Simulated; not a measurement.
`C=C([SiH3])[SiH3]` + `B[SiH](O)[SiH3]` → `B[SiH]([SiH3])O[SiH3]` + `C=C[SiH3]`  (ligand exchange at the Si–C bond)

Isolated molecules relaxed with PBE0-D4/def2-TZVP; ΔE leaves out vibrations. CCSD(T)/CBS adds triple-zeta CCSD(T) − MP2 to the extrapolated MP2 energy (def2 sets, frozen cores). Functionals use def2-TZVPP. B3LYP here is the variant with VWN-RPA as its local correlation; programs differ in this. One conformer a species, not always the lowest.

`C=C([SiH3])[SiH3]`:

```xyz
12

C    -1.074    1.150    0.479
C    -0.201    0.215    0.090
Si   -0.469   -0.672   -1.530
Si    1.264   -0.179    1.175
H    -0.963    1.696    1.414
H    -1.945    1.417   -0.118
H    -0.601   -2.137   -1.305
H     0.691   -0.461   -2.437
H    -1.705   -0.156   -2.176
H     1.226    0.682    2.387
H     2.536    0.056    0.438
H     1.240   -1.610    1.582
```

`B[SiH](O)[SiH3]`:

```xyz
11

B    -0.586   -1.916   -0.112
Si    0.639   -0.403    0.271
O     0.922   -0.215    1.894
Si   -0.430    1.494   -0.649
H    -1.234   -2.469    0.725
H    -0.751   -2.235   -1.254
H     1.927   -0.537   -0.480
H     1.479    0.519    2.159
H    -1.835    1.622   -0.175
H     0.304    2.727   -0.243
H    -0.435    1.413   -2.135
```

`B[SiH]([SiH3])O[SiH3]`:

Z-matrix (Å, degrees):
```
Si
Si 1 2.362
O 1 1.647 2 110.7
B 1 1.986 2 105.6 3 -124.1
H 1 1.495 2 106.0 3 118.2
H 2 1.488 1 111.5 3 67.4
H 2 1.488 1 109.4 3 -172.3
H 2 1.489 1 110.1 3 -52.7
Si 3 1.635 1 143.5 2 52.2
H 4 1.195 1 123.7 2 110.1
H 4 1.197 1 118.1 2 -65.3
H 9 1.488 3 110.1 1 -59.9
H 9 1.487 3 110.4 1 60.3
H 9 1.483 3 108.2 1 -179.7
```

`C=C[SiH3]`:

```xyz
9

C     0.575    1.239    0.721
C    -0.065    0.073    0.724
Si   -0.383   -0.916   -0.819
H     0.951    1.681   -0.198
H     0.752    1.805    1.631
H    -0.418   -0.316    1.678
H     0.247   -2.261   -0.725
H     0.183   -0.187   -1.985
H    -1.843   -1.119   -1.026
```

```csv
level,ΔE (kcal/mol),difference from CCSD(T)/CBS
PBE-D4,-20.2,3.7
r2SCAN-D4,-23.3,0.6
PBE0-D4,-21.8,2.1
PBE,-20.4,3.5
r2SCAN,-23.3,0.6
B3LYP,-25.0,-1.1
CCSD/def2-TZVPP,-24.9,-1.0
HF/def2-QZVPP,-30.1,-6.2
MP2/def2-QZVPP,-23.9,0.0
MP2/CBS(def2),-23.7,0.2
CCSD(T)/CBS,-23.9,0
```

Largest T1 diagnostic among the species: 0.014.

In def2-TZVPP, CCSD(T) changes the Hartree–Fock value by +5.7 kcal/mol (the triples alone add +1.0 kcal/mol) and MP2 changes it by +5.9 kcal/mol. From PBE to PBE0 (25 % exact exchange), in def2-TZVPP and without D4, ΔE moves by −1.5 kcal/mol.

CCSD(T)/CBS has its own doubt, a few kJ/mol and more with outer-core shells, so smaller differences from it don't rank the levels.

Wall times of runs on species here (9 to 14 atoms): PBE-D4/def2-TZVPP single point (4 runs), 1.9 to 4.1 s each on 2 to 4 threads; PBE0-D4/def2-TZVPP single point (4 runs), 1.9 to 5.5 s each on 2 to 4 threads; r2SCAN-D4/def2-TZVPP single point (4 runs), 2.8 to 6 s each on 2 to 4 threads; PBE0-D4/def2-TZVP relaxation (4 runs), 13 s to 1.9 min each on 2 to 4 threads; PBE0-D4/def2-TZVP vibrational analysis (2 runs), 65 s to 2.7 min each on 2 threads; CCSD(T)/def2-TZVPP single point (4 runs), 19 s to 11 min each on 2 to 4 threads. They ran on Arm Neoverse V2 or Intel Xeon Platinum 8375C (where recorded). Some hosts were shared, and the program was a development build.
